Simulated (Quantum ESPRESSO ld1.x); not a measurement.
ld1.x (Quantum ESPRESSO 7.5) input

```
 &input
    zed=47.0,
    iswitch=1,
    rel=1,
    lsd=1,
    dft='SLA-VWN',
    config='[Kr] 4d9',
    prefix='ld1',
    max_out_wfc=37,
    file_charge='ld1.rho',
 /
```

Command: `OMP_NUM_THREADS=1 ld1.x < ld1.in > ld1.out`

Output (excerpt):

```
     Program LD1 v.7.5 starts

     --------------------------- All-electron run ----------------------------

     scalar relativistic calculation

     atomic number is 47.00
     dft =SLA-VWN   lsd =1 sic =0 latt =0  beta=0.20 tr2=1.0E-14
     Exchange-correlation= SLA-VWN
                           (   1   2   0   0   0   0   0)
     mesh =2057 r(mesh) =  99.27089 a.u. xmin = -8.00 dx = 0.00800
     1 Ry =  13.60569312 eV, c = 137.03599908

     n l     nl                  e(Ry)          e(Ha)          e(eV)
     1 0     1S 1( 1.00)     -1861.1183      -930.5592    -25321.8045
     2 0     2S 1( 1.00)      -275.5278      -137.7639     -3748.7473
     2 1     2P 1( 3.00)      -247.4751      -123.7375     -3367.0700
     3 0     3S 1( 1.00)       -51.8484       -25.9242      -705.4340
     3 1     3P 1( 3.00)       -42.6352       -21.3176      -580.0812
     4 0     4S 1( 1.00)        -8.6725        -4.3363      -117.9960
     4 1     4P 1( 3.00)        -5.9870        -2.9935       -81.4571
     3 2     3D 1( 5.00)       -28.0610       -14.0305      -381.7891
     4 2     4D 1( 5.00)        -2.1666        -1.0833       -29.4781
     1 0     1S 2( 1.00)     -1861.1180      -930.5590    -25321.8006
     2 0     2S 2( 1.00)      -275.5140      -137.7570     -3748.5591
     2 1     2P 2( 3.00)      -247.4641      -123.7321     -3366.9210
     3 0     3S 2( 1.00)       -51.8388       -25.9194      -705.3027
     3 1     3P 2( 3.00)       -42.6247       -21.3124      -579.9389
     4 0     4S 2( 1.00)        -8.6206        -4.3103      -117.2893
     4 1     4P 2( 3.00)        -5.9342        -2.9671       -80.7388
     3 2     3D 2( 5.00)       -28.0471       -14.0236      -381.6008
     4 2     4D 2( 4.00)        -2.1173        -1.0587       -28.8074

     final scf error:  8.1E-15 reached in  33 iterations

     Etot =  -10620.079424 Ry,   -5310.039712 Ha, -144493.541582 eV
     Total magnetization:    1.00 Bohr mag.

     Ekin =   11030.332875 Ry,    5515.166438 Ha,  150075.324147 eV
     Encl =  -25606.616273 Ry,  -12803.308136 Ha, -348395.762923 eV
     Eh   =    4243.151693 Ry,    2121.575847 Ha,   57731.019809 eV
     Exc  =    -286.947720 Ry,    -143.473860 Ha,   -3904.122615 eV
```

Run on one thread of a shared host, so times are rough (Intel(R) Xeon(R) Processor @ 2.60GHz): 0.59 s of CPU time, 1.8 s wall, 33 iterations on 2057 mesh points.
